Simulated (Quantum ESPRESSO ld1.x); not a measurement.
Species: Pu75+. Configuration: [Ar] 4s1 (not the ground configuration). Method: scalar-relativistic Kohn-Sham, LDA (Slater exchange, Perdew-Zunger correlation), spin-polarised, spherical densities, point nucleus; open shells are filled with parallel spins first; computed with ld1.x of Quantum ESPRESSO 7.5.

Normalised radial functions P(r) = r R(r), r in bohr:

r	4p up
0.0005339	0.0059
0.0007592	0.0103
0.001079	0.0180
0.001523	0.0310
0.002165	0.0541
0.003079	0.0935
0.004377	0.1596
0.006175	0.2640
0.00878	0.4270
0.01248	0.6538
0.01775	0.9161
0.02504	1.1025
0.0356	1.0010
0.05063	0.3475
0.07199	-0.7889
0.1015	-1.5127
0.1444	-0.5895
0.2053	1.5673
0.2919	2.2600
0.4118	1.0337
0.5855	0.1415
0.8325	0.0041

4p up (empty): eigenvalue -5540.7 eV, 2 radial nodes at r = 0.0569, 0.160 bohr, <r> = 0.266 bohr, 90 % of the charge inside 0.378 bohr.

Timing: the run behind this took 0.76 s of wall time on one thread (processor not recorded).
